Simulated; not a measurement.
`B/C(Br)=C\F` + `[NH2][AlH][Cl]` → `B[NH][AlH][Cl]` + `F/C=C/Br` at 400 K and 1 bar (ligand exchange at a B–C bond).

Calculated with an electronic-structure code (gas phase, PBE0-D4/def2-TZVP geometries, no zero-point term in ΔE). CCSD(T)/CBS is the MP2 limit (def2-TZVPP, def2-QZVPP) plus CCSD(T) − MP2 in def2-TZVPP, frozen cores. Double bonds are as drawn, so ΔE can hold a change between cis and trans. For Br outer-core shells are correlated without core-valence functions, which leaves a few kJ/mol of doubt a bond. Scalar relativity is left out up to krypton. One conformer a species, not always the lowest. Close contacts that the SMILES don't draw, and that count in the energies: H···Al 1.99 Å in `B[NH][AlH][Cl]`.

```tsv
species	CCSD(T)/CBS energy (Eh)	H − E (kJ/mol)	S (J/(mol·K))
`B/C(Br)=C\F`	-2775.76084	148.9	354.5
`[NH2][AlH][Cl]`	-758.40905	113.0	317.2
`B[NH][AlH][Cl]`	-783.82691	150.1	344.2
`F/C=C/Br`	-2750.37557	112.8	316.4
```

H − E and S are ideal-gas, rigid-rotor, harmonic terms from PBE0-D4/def2-TZVP, for one conformer and one mirror image of each species. 1 Eh = 2625.50 kJ/mol, R = 8.31446 J/(mol·K).

**Question.** By hand: ΔE, ΔH, ΔS and ΔG.

**Answer.** ΔE = (-783.82691) + (-2750.37557) − (-2775.76084) − (-758.40905) = -0.03259 Eh = -85.6 kJ/mol. Δ(H − E) = 150.1 + 112.8 − 148.9 − 113.0 = 1.0, so ΔH = -84.6 kJ/mol. ΔS = 344.2 + 316.4 − 354.5 − 317.2 = -11.1 J/(mol·K). ΔG = -84.6 − 400 × (-11.1)/1000 = -80.2 kJ/mol.

**Question.** By hand: the equilibrium constant, and the temperature at which ΔG would vanish if ΔH and ΔS stayed fixed.

**Answer.** log₁₀ K = −ΔG/(RT ln 10) = 10.5. ΔG = 0 at ΔH/ΔS = 7622 K, far beyond where these terms or the molecules hold.

The number of gas molecules stays the same, so ΔS is small and ΔH decides. A doubt of 5 kJ/mol in ΔE shifts log₁₀ K by 0.7 here. Other conformers and mirror images would add mixing entropy, several J/(mol·K) or more a flexible species. These are equilibria of isolated gas molecules and say nothing of rates. Largest T1 diagnostic: 0.012 (customary marks: 0.02 for closed shells, 0.045 for open ones).

Wall-clock times of runs on species here (6 to 8 atoms): PBE0-D4/def2-TZVPP single point (4 runs), 1.1 to 3.6 s each; MP2/def2-QZVPP single point (4 runs), 4.4 to 23 s each; PBE0-D4/def2-TZVP relaxation (4 runs), 15 to 74 s each; CCSD(T)/def2-TZVPP single point (4 runs), 6 s to 1.9 min each; PBE0-D4/def2-TZVP vibrational analysis (4 runs), 23 to 97 s each. They ran on 2 to 4 threads of various Arm Neoverse and Intel Xeon processors (where recorded). Some hosts were shared with other jobs. The program was a development build.
